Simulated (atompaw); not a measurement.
# Logarithmic derivatives: platinum, PAW (atompaw)

platinum, PAW, made with atompaw 4.2.0.5 (PBEsol, scalar-relativistic). Core [Kr] 4d10, reference 4f14 5s2 5p6 5d9 6s1 6p0. Waves: 5s (bound): rc 1.10 bohr; 6s (bound): rc 2.60 bohr; 5p (bound): rc 1.30 bohr; 6p (bound, empty): rc 1.85 bohr; 5d (bound): rc 2.60 bohr; 5d channel at 1.65 Ry: rc 2.60 bohr; 4f (bound): rc 0.90 bohr; 4f channel at -4.5 Ry: rc 0.90 bohr. Local part: vpsmatchnc scheme with l = 4 at 0 Ry, radius 2.50 bohr. Core correction: smooth core density matched at 1.50 bohr. Augmentation charge: sinc compensation charge, radius 1.88 bohr; PAW radius 2.60 bohr; waves and projectors: custom polynom2 7 10 vanderbiltortho.

The phase is arctan(r·u′/u) with u = r·R(r), unwrapped; energies in Ry, scanned from -9 to 5 Ry. A pole is an energy at which the radial function vanishes at the test radius. The pseudo phase is shifted by a multiple of π to meet the all-electron one at the reference energy, and phase errors are pseudo minus all-electron; the curves can meet again beyond the range given. Levels narrower than the energy grid can be missing from the lists of poles. n/a: not evaluated, since a narrow level or a reset projector energy made the automatic matching unsafe.

```
channel  radius (bohr)  reference energy (Ry)  poles, all-electron       poles, pseudo  unbroken range about the reference energy with phases within 0.05 rad  phase error 1 Ry above the reference energy (rad)
      s           2.61                  -0.42                 1.64          1.22, 3.85                                                                    n/a                                                n/a
      p           2.61                  -0.06          -4.08, 3.35  -4.08, -0.99, 3.85                                                            -0.9 to 4.5                                             +0.038
      d           2.61                  -0.45                -0.07               -0.07                                                              below 2.7                                             +0.002
      f           2.61                  -5.16                 3.76                3.71                                                                    n/a                                                n/a
```

A Bessel basis up to 400 Ry misses an occupied level by 5.27 Ry, so cutoffs were not judged. Note: ghost state, extra bound levels that the all-electron valence spectrum of the same l lacks: p at -13.7 eV (other channels not judged).

Phases in the p channel:

```
E (Ry)  all-electron  pseudo
 -9.00         1.438   4.579
 -8.52         1.434   4.575
 -8.04         1.429   4.571
 -7.56         1.424   4.566
 -7.08         1.418   4.560
 -6.60         1.412   4.553
 -6.12         1.404   4.545
 -5.64         1.395   4.536
 -5.16         1.382   4.523
 -4.68         1.360   4.501
 -4.20         1.088   4.226
 -3.72        -1.747   1.393
 -3.24        -1.780   1.359
 -2.76        -1.806   1.333
 -2.28        -1.835   1.302
 -1.80        -1.874   1.260
 -1.32        -1.929   1.194
 -0.84        -2.018  -1.991
 -0.36        -2.184  -2.181
  0.12        -2.576  -2.574
  0.60        -3.464  -3.434
  1.08        -4.153  -4.116
  1.56        -4.425  -4.394
  2.04        -4.554  -4.525
  2.52        -4.630  -4.601
  3.00        -4.683  -4.652
  3.48        -4.723  -4.689
  3.96        -4.758  -4.719
  4.44        -4.792  -4.744
  4.92        -4.827  -4.767
```

The atompaw run behind this took 13 s of wall time on one thread (processor not recorded).
